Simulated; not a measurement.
Values are calculated unless marked as measured or tabulated.
Species: Lr99+. Configuration: [He] 2s2 (the NIST ground configuration). Code: a radial shooting solver on a logarithmic mesh with Libxc functionals. Model: scalar-relativistic Kohn-Sham, SCAN, spin-polarised, spherical densities, finite nucleus; meta-GGA in the generalised Kohn-Sham scheme; Fermi nuclear charge, rms radius 5.95 fm (estimated from 0.836 A^(1/3) + 0.57 fm).

Normalised radial functions P(r) = r R(r), r in bohr:

```
   r/bohr * 1s, o 2s (the largest magnitude, 8.14, reaches the edge; | marks zero, & curves that meet)
0.0007715                             |    o      *
0.0009274                             |    o       *
 0.001115                             |     o        *
  0.00134                             |      o        *
 0.001611                             |      o          *
 0.001936                             |       o          *
 0.002327                             |       o            *
 0.002797                             |        o             *
 0.003362                             |        o              *
 0.004042                             |        o               *
 0.004858                             |        o                *
 0.005839                             |       o                  *
 0.007019                             |       o                  *
 0.008437                             |     o                   *
  0.01014                             |   o                    *
  0.01219                             | o                    *
  0.01465                           o |                   *
  0.01761                        o    |                *
  0.02117                    o        |            *
  0.02545                 o           |         *
  0.03059               o             |     *
  0.03677             o               |   *
   0.0442             o               | *
  0.05312               o             |*
  0.06386                  o          *
  0.07676                     o       *
  0.09226                        o    *
   0.1109                           o *
   0.1333                            o*
   0.1602                             &
```

1s: eigenvalue -168801 eV, 0 radial nodes, <r> = 0.0114 bohr, 90 % of the charge inside 0.0214 bohr. 2s: eigenvalue -43144 eV, 1 radial node at r = 0.0134 bohr, <r> = 0.0465 bohr, 90 % of the charge inside 0.0728 bohr.

The run behind this took 0.11 s on one thread (processor not recorded).
